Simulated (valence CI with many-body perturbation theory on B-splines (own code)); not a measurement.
## Valence orbitals of Ra⁷⁵⁺

Computed by relativistic CI+MBPT: three valence electrons over a frozen Dirac-Fock core [Ne], radial functions for each j: 11 s, 11 p, 9 d, 7 f, 5 g, 2 h, 1 i, with the one-electron correlation potential Σ1 (screened to all orders), the two-electron term Σ2, the three-electron term Σ3, Breit, model QED; selected single and double excitations, second order for the rest (own B-spline code, finite nucleus).

No measured spectrum was set against this ion. As an estimate, large intervals hold to a few tenths of a per cent, small ones and those within an open d or f shell to about a per cent.

These are the spectroscopic orbitals of the CI (the correlating ones are not listed), shaped by the core and the other valence electrons. h is the expectation value of the core's Dirac-Fock operator, without the valence repulsion; Σ1 is computed up to l = 3 at one energy for each symmetry, that of its lowest orbital but kept below the first core excitation, so for empty shells it is not the orbital's own correlation shift; Breit and QED include the response of the core.

| Orbital | h (hartree) | Σ1 (cm⁻¹) | Breit (cm⁻¹) | QED (cm⁻¹) | ⟨r⟩ (bohr) |
| --- | --- | --- | --- | --- | --- |
| 3s1/2 | -400.91 | -8249 | 92447 | 81298 | 0.1459 |
| 4s1/2 | -216.89 | -2801 | 35630 | 32629 | 0.2714 |
| 5s1/2 | -135.43 | -1291 | 16924 | 15996 | 0.4370 |
| 6s1/2 | -92.47 | -707 | 9450 | 9009 | 0.6418 |
| 3p1/2 | -393.07 | -10977 | 155956 | 10604 | 0.1361 |
| 4p1/2 | -213.66 | -3670 | 60206 | 4248 | 0.2633 |
| 5p1/2 | -133.82 | -1702 | 28727 | 2106 | 0.4300 |
| 6p1/2 | -91.556 | -934 | 16097 | 1193 | 0.6361 |
| 3p3/2 | -361.04 | -8372 | 76320 | 14912 | 0.1499 |
| 4p3/2 | -200.55 | -2992 | 30233 | 6102 | 0.2817 |
| 5p3/2 | -127.24 | -1426 | 16993 | 3066 | 0.4532 |
| 6p3/2 | -87.803 | -795 | 9646 | 1753 | 0.6639 |
| 3d3/2 | -352.38 | -10871 | 67831 | -1447 | 0.1272 |
| 4d3/2 | -197.25 | -3154 | 25049 | -338 | 0.2608 |
| 5d3/2 | -125.63 | -1423 | 11990 | -121 | 0.4338 |
| 3d5/2 | -345.32 | -8840 | 32331 | 2148 | 0.1313 |
| 4d5/2 | -194.21 | -2543 | 11637 | 1122 | 0.2659 |
| 5d5/2 | -124.06 | -1150 | 5776 | 615 | 0.4400 |
| 4f5/2 | -192.52 | -2628 | 2639 | -455 | 0.2301 |
| 5f5/2 | -123.22 | -1281 | 1809 | -234 | 0.4051 |
| 4f7/2 | -191.2 | -2402 | 875 | 277 | 0.2327 |
| 5f7/2 | -122.54 | -1161 | 592 | 142 | 0.4081 |
| 5g7/2 | -122.41 |  | 64.7 | -122 | 0.3574 |
| 5g9/2 | -122.01 |  | 16.2 | 93.5 | 0.3593 |

Among the shells of the start configuration 3s2 3p1, Σ1 is largest in size for 3p1/2, where it is 0.013 % of h.

Lowest root of each symmetry, sizes in configuration state functions:

```json
{"J": "1/2", "Parity": "even", "Roots": "9", "Reference": "59", "Variational": "7145", "Second order": "4632", "Change by selected CI (cm⁻¹)": "-8301", "Change by second order (cm⁻¹)": "0"}
{"J": "3/2", "Parity": "even", "Roots": "13", "Reference": "92", "Variational": "12162", "Second order": "5271", "Change by selected CI (cm⁻¹)": "-5204", "Change by second order (cm⁻¹)": "0"}
{"J": "5/2", "Parity": "even", "Roots": "12", "Reference": "94", "Variational": "13907", "Second order": "7330", "Change by selected CI (cm⁻¹)": "-6542", "Change by second order (cm⁻¹)": "-1"}
{"J": "7/2", "Parity": "even", "Roots": "6", "Reference": "67", "Variational": "12086", "Second order": "13958", "Change by selected CI (cm⁻¹)": "-7649", "Change by second order (cm⁻¹)": "-2"}
{"J": "9/2", "Parity": "even", "Roots": "3", "Reference": "41", "Variational": "8807", "Second order": "10182", "Change by selected CI (cm⁻¹)": "-7086", "Change by second order (cm⁻¹)": "-3"}
{"J": "1/2", "Parity": "odd", "Roots": "8", "Reference": "56", "Variational": "6859", "Second order": "3013", "Change by selected CI (cm⁻¹)": "-8080", "Change by second order (cm⁻¹)": "0"}
{"J": "3/2", "Parity": "odd", "Roots": "12", "Reference": "90", "Variational": "11606", "Second order": "9285", "Change by selected CI (cm⁻¹)": "-7106", "Change by second order (cm⁻¹)": "-1"}
{"J": "5/2", "Parity": "odd", "Roots": "10", "Reference": "86", "Variational": "13043", "Second order": "8182", "Change by selected CI (cm⁻¹)": "-7771", "Change by second order (cm⁻¹)": "-1"}
{"J": "7/2", "Parity": "odd", "Roots": "5", "Reference": "63", "Variational": "11395", "Second order": "10227", "Change by selected CI (cm⁻¹)": "-8361", "Change by second order (cm⁻¹)": "-2"}
{"J": "9/2", "Parity": "odd", "Roots": "2", "Reference": "33", "Variational": "8125", "Second order": "5812", "Change by selected CI (cm⁻¹)": "-4604", "Change by second order (cm⁻¹)": "-3"}
```

Timing: the calculation behind this took 92 s of wall time on one thread of Arm Neoverse V1. The host was shared with other jobs.
